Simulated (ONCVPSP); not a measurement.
## Pt (Z = 78): ONCV pseudisation with LDA (Perdew-Zunger), scalar-relativistic reference atom.

Input for ONCVPSP 4.0.1:

```
# ATOM AND REFERENCE CONFIGURATION
# atsym  z   nc   nv     iexc    psfile
  Pt 78.00   11    3        3      upf
#
#   n    l    f
    1    0    2.00
    2    0    2.00
    2    1    6.00
    3    0    2.00
    3    1    6.00
    3    2   10.00
    4    0    2.00
    4    1    6.00
    4    2   10.00
    5    0    2.00
    5    1    6.00
    4    3   14.00
    5    2    9.00
    6    0    0.75
#
# PSEUDOPOTENTIAL AND OPTIMIZATION
# lmax
    3
#
#   l,   rc,      ep,       ncon, nbas, qcut
    0    1.80    0.00    4    7    3.80
    1    1.90    0.26    3    7    3.80
    2    1.55    0.00    5    9    5.60
    3    0.70    0.00    5    9   28.40
#
# LOCAL POTENTIAL
# lloc, lpopt,  rc(5),   dvloc0
    4    5    0.60    0.00
#
# VANDERBILT-KLEINMAN-BYLANDER PROJECTORs
# l, nproj, debl
    0    1    3.20
    1    2    2.90
    2    2    3.10
    3    1    3.50
#
# MODEL CORE CHARGE
# icmod, fcfact, rcfact
    0    0.00    0.00
#
# LOG DERIVATIVE ANALYSIS
# epsh1, epsh2, depsh
   -4.00    5.00    0.02
#
# OUTPUT GRID
# rlmax, drl
    6.00    0.01
#
# TEST CONFIGURATIONS
# ncnf
    4
# nvcnf
#   n    l    f
    3
    4    3   14.00
    5    2    9.00
    6    0    1.00
#
    3
    4    3   14.00
    5    2    9.00
    6    0    0.00
#
    3
    4    3   14.00
    5    2    8.00
    6    0    0.00
#
    3
    4    3   14.00
    5    2   10.00
    6    0    0.00
#
```

Command:

```bash
oncvpsp.x < Pt.dat > Pt.out
```

Resulting log (shortened: citation, most of the input echo, consistency checks and plot data are left out):

```
ONCVPSP  (Optimized Norm-Conservinng Vanderbilt PSeudopotential)
scalar-relativistic version 4.0.1

#   n    l    f        energy (Ha)
    1    0    2.00    -2.8803249E+03
    2    0    2.00    -5.0610215E+02
    2    1    6.00    -4.3875033E+02
    3    0    2.00    -1.1892181E+02
    3    1    6.00    -9.9313124E+01
    3    2   10.00    -7.8024999E+01
    4    0    2.00    -2.5586910E+01
    4    1    6.00    -1.9154909E+01
    4    2   10.00    -1.1345864E+01
    5    0    2.00    -3.8278722E+00
    5    1    6.00    -2.1408578E+00
    4    3   14.00    -2.6628929E+00
    5    2    9.00    -3.0600769E-01
    6    0    0.75    -2.8347668E-01

Reference configufation results
  iterations    28
  all-electron total energy (Ha)   -1.84031817D+04

Begin loop to  construct optimized pseudo wave functions
and semi-local pseudopoentials for all angular momenta

Calculating optimized projector #   1

 for l=   0

    Fraction of norm inside rc  0.129501
    Optimizing pswf for qcut=   3.80 a_B^-1,  ecut=   7.21 Ha

optimize: ERROR ps0norm > uunorm, code will stop
```

The run stopped because the continuity conditions at rc already need more norm inside rc than the all-electron wave has, so norm conservation cannot be met.

The run took about 0.21 s on one core of a shared server CPU.
